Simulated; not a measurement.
Reactions of `Cl[SiH2][SiH2][GeH3]`.

Gas-phase electronic energies from the program, PBE0-D4/def2-TZVP geometries. CCSD(T)/CBS is the MP2 limit (def2-TZVPP, def2-QZVPP) plus CCSD(T) − MP2 in def2-TZVPP, frozen cores. This one scheme is used for every species. DFT in def2-TZVPP. def2 core potentials past Kr. For Ge, In, Se outer-core shells are correlated without core-valence functions, which leaves a few kJ/mol of doubt a bond. Scalar relativity is left out up to krypton. Each species was taken in one conformer, which may not be the lowest. Close contacts that the SMILES don't draw, and that count in the energies: Cl···B 2.28 Å in `B[SiH2][SiH2]Cl`.

```csv
reaction,PBE-D4 (kcal/mol),MP2/CBS(def2) (kcal/mol),CCSD(T)/CBS(def2) (kcal/mol)
`Cl[SiH2][SiH2][GeH3]` + `O[SiH3]` → `O[SiH2][GeH3]` + `[SiH3][SiH2]Cl`,2.9,4.0,3.4
`Cl[SiH2][SiH2][GeH3]` + `CN([SiH2]O)[SiH](O)F` → `CN([SiH2]Cl)[SiH](O)F` + `O[SiH2][SiH2][GeH3]`,2.7,3.0,3.0
`Cl[SiH2][SiH2][GeH3]` + `OCN[SiH3]` → `[SiH3]N[SiH2][SiH2]Cl` + `O[CH2][GeH3]`,-5.0,-11.2,-9.7
`Cl[SiH2][SiH2][GeH3]` + `[NH2][In]([Cl])[Cl]` → `[Cl][In]([Cl])[GeH3]` + `N[SiH2][SiH2]Cl`,-17.0,-18.6,-17.4
`Cl[SiH2][SiH2][GeH3]` + `CN[SiH2]O` → `O[SiH2][SiH2][GeH3]` + `CN[SiH2]Cl`,1.5,1.6,1.5
`Cl[SiH2][SiH2][GeH3]` + `NB([SiH3])CF` → `[SiH3][SiH2][SiH2][GeH3]` + `NB(Cl)CF`,-2.4,-0.5,-0.8
`Cl[SiH2][SiH2][GeH3]` + `NBO` → `NBO[SiH2]Cl` + `[SiH3][GeH3]`,-17.9,-24.7,-23.7
`Cl[SiH2][SiH2][GeH3]` + `O[SiH](O)O` → `O[SiH](O)[O][GeH3]` + `[SiH3][SiH2]Cl`,1.2,-2.7,-2.5
`Cl[SiH2][SiH2][GeH3]` + `B[Se]C=C` → `C=C[Se][GeH3]` + `B[SiH2][SiH2]Cl`,19.9,21.9,22.5
`Cl[SiH2][SiH2][GeH3]` + `O[Si](Cl)(Cl)Cl` → `O[SiH2][SiH2]Cl` + `Cl[Si](Cl)(Cl)[GeH3]`,7.5,8.0,8.3
```

Largest T1 diagnostic: 0.013, for `[NH2][In]([Cl])[Cl]`.

Wall-clock times of runs on species here (6 to 15 atoms): PBE-D4/def2-TZVPP single point (29 runs), 0.8 to 8 s each on 2 to 8 threads, plus one NVIDIA H100 GPU for 2 of the runs; PBE0-D4/def2-TZVP vibrational analysis (23 runs), 22 s to 4 min each on 2 to 8 threads. They ran on various AMD EPYC, Arm Neoverse and Intel Xeon processors (where recorded). Some hosts and some GPUs were shared, and the program was a development build.
